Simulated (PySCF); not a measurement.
Level of theory: delta-SCF UKS SCAN, pcX-2 on the ionised atom, pcseg-1 elsewhere, spin-free X2C (PySCF 2.14.0). Geometries: PBE0-D3(BJ)/def2-SVP; isolated species, one conformer each. Values against the vacuum level. For 2p shells one spin-free hole was relaxed; a mean-field spin–orbit operator and the ground-state splitting of the three 2p orbitals were then diagonalised within the shell. The shell's mean is (2 × 2p3/2 + 2p1/2)/3, and the degeneracies 2j + 1 give areas of 2:1.

(1) Rank by computed C 1s binding energy, lowest first.
A. C3 in `[SiH3:1][SiH2:2][CH:3]1[CH2:4][CH2:5][CH2:6][CH2:7]1`
B. C1 in `[CH2:1]=[C:2]([F:3])[Se:4][CH3:5]`
C. C1 in `[CH3:1][CH2:2][Si:3]([SiH3:4])([SiH3:5])[Cl:6]`
D. C2 in `[N:1]#[C:2][CH2:3][PH2:4]`

(2) Order these sites by rising Si 2p3/2 binding energy.
A. Si7 in `[CH3:1][CH:2]([CH3:3])[SiH2:4]/[CH:5]=[CH:6]/[SiH3:7]`
B. Si3 in `[CH3:1][CH2:2][Si:3]([SiH3:4])([SiH3:5])[Cl:6]`
C. Si1 in `[SiH3:1][SiH2:2][CH:3]1[CH2:4][CH2:5][CH2:6][CH2:7]1`

Answers

(1) A (289.91 eV), B (290.18 eV), C (290.75 eV), D (292.39 eV).

The highest is bonded to N (triple bond) and C, the lowest to 2 C, H and Si; the range is 2.48 eV.

(2) C (106.28 eV), A (106.54 eV), B (106.82 eV).

The highest is bonded to Cl, C and 2 Si, the lowest to 3 H and Si; the range is 0.54 eV.

Run times: 5 timed runs behind this (inputs of 8 to 21 atoms) needed 14 s to 2.1 min of wall time each (median 88 s), on one thread of Intel Xeon Platinum 8488C (where recorded). Some hosts were shared with other jobs.
